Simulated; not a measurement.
Ideal-gas functions of Cl2H2NOV, SMILES `[NH2][V](=[O])([Cl])[Cl]` at 800 K and 1 bar, from a frequency run at PBE0-D4/def2-TZVP.

Molar mass 153.87 g/mol, point group Cs (symmetry number 1), electronic degeneracy 1, moments of inertia 183.296, 281.668, 348.434 u Å². Harmonic wavenumbers (cm⁻¹, unscaled): 131, 173, 186, 233, 279, 435, 435, 495, 547, 641, 790, 1159, 1521, 3555, 3678.

Use S(trans) = R[1.5 ln M + 2.5 ln T − 1.1517]; rotational temperatures θ = 24.2544 K / I; S(rot) = R[ln(√π/σ · √(T³/θAθBθC)) + 1.5]; for each mode x = 1.438777 ν̃/T, S = R[x/(eˣ − 1) − ln(1 − e⁻ˣ)] and H = RT x/(eˣ − 1); 1 cm⁻¹ = 0.0119627 kJ/mol; R = 8.31446 J/(mol·K).

**Question.** By hand: the entropy, in J/(mol·K).

**Answer.** Translation 192.2. Rotation: θ = 0.1323, 0.0861, 0.0696 K, giving 130.3. Vibration, mode by mode: 20.35, 18.06, 17.46, 15.61, 14.13, 10.56, 10.56, 9.55, 8.78, 7.58, 6.06, 3.57, 2.14, 0.10, 0.08, in all 144.6. Electronic 0.0. Sum 467.1 J/(mol·K).

**Question.** By hand: H − E and G − E in kJ/mol, counted from the electronic energy.

**Answer.** Zero-point energy ½ × 14258 × 0.0119627 = 85.3; thermal vibration 54.4; translation, rotation and pV give 4 RT = 26.6. H − E = 166.3 kJ/mol, and G − E = 166.3 − 800 × 467.1/1000 = -207.4 kJ/mol.

Vibration gives 31 % of the entropy, 20.4 J/(mol·K) of it from the mode under 150 cm⁻¹: soft modes count most, and the harmonic formula is weakest for them. The sum counts one conformer and one mirror image; others add a mixing term.

Wall times of runs on this molecule (7 atoms): PBE0-D4/def2-TZVP relaxation, 16 s; PBE0-D4/def2-TZVP vibrational analysis, 82 s. They ran on 4 threads (processor not recorded). The program was a development build.
